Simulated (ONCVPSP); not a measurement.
Cm: excitation energies, all-electron against ONCV

Cm (Z = 96), optimised norm-conserving Vanderbilt (ONCV), made with ONCVPSP 4.0.1 (PBEsol, scalar-relativistic). Core [Xe] 4f14 5d10, reference 5f7 6s2 6p6 6d1 7s1 (charge +1). Waves: 6s+7s: rc 2.35 bohr, ncon 4, nbas 9, qcut 6.4 1/bohr, 2 projectors; 6p: rc 1.85 bohr, ncon 4, nbas 7, qcut 4.6 1/bohr, 2 projectors, debl 1 Ha; 6d: rc 2.45 bohr, ncon 4, nbas 8, qcut 4.6 1/bohr, 2 projectors, debl 2.3 Ha; 5f: rc 1.00 bohr, ncon 4, nbas 7, qcut 11.1 1/bohr, 2 projectors, debl 2.8 Ha. Local part: polynomial inside 0.75 bohr (lpopt 5, dvloc0 1 Ha). Core correction: polynomial model core, fcfact 0.7.

In the p channel the program set the typed energies aside and used -1.192, 0.250 Ha.

Energies are relative to the spin-unpolarised reference configuration 5f7 6s2 6p6 6d1 7s1; without spin polarisation the order of configurations can differ from experiment.

Give the all-electron excitation energy and the error of the potential for: 5f7 6s2 6p6 6d1 7s2; 5f7 6s2 6p6 6d1 7s0; 5f7 6s2 6p6 6d0 7s0; 5f7 6s2 6p6 6d1 7s0 7p2.

```tsv
valence configuration	charge	ΔE all-electron (eV)	error AE − PS (meV)
5f7 6s2 6p6 6d1 7s2	0	-7.179	+3.9
5f7 6s2 6p6 6d1 7s0	+2	12.807	-7.7
5f7 6s2 6p6 6d0 7s0	+3	31.512	-20
5f7 6s2 6p6 6d1 7s0 7p2	0	0.231	-0.3
```

Levels in the configuration 5f7 6s2 6p6 6d1 7s0 7p2:

```json
{"level": "5f", "all-electron (eV)": "-9.833", "pseudo (eV)": "-9.839"}
{"level": "6s", "all-electron (eV)": "-59.188", "pseudo (eV)": "-59.190"}
{"level": "6p", "all-electron (eV)": "-29.010", "pseudo (eV)": "-29.006"}
{"level": "6d", "all-electron (eV)": "-4.281", "pseudo (eV)": "-4.279"}
{"level": "7p", "all-electron (eV)": "-2.389", "pseudo (eV)": "-2.389"}
```

Note: ghosts flagged at negative energy: s at -813.4 eV, p at -419.9 eV, d at -151.8 eV, s at -3.4 eV; no localised positive-energy state flagged. A true bound ghost makes a file unfit for plane-wave use.

The ONCVPSP run behind this needed 8.2 s of wall time on one thread (processor not recorded).
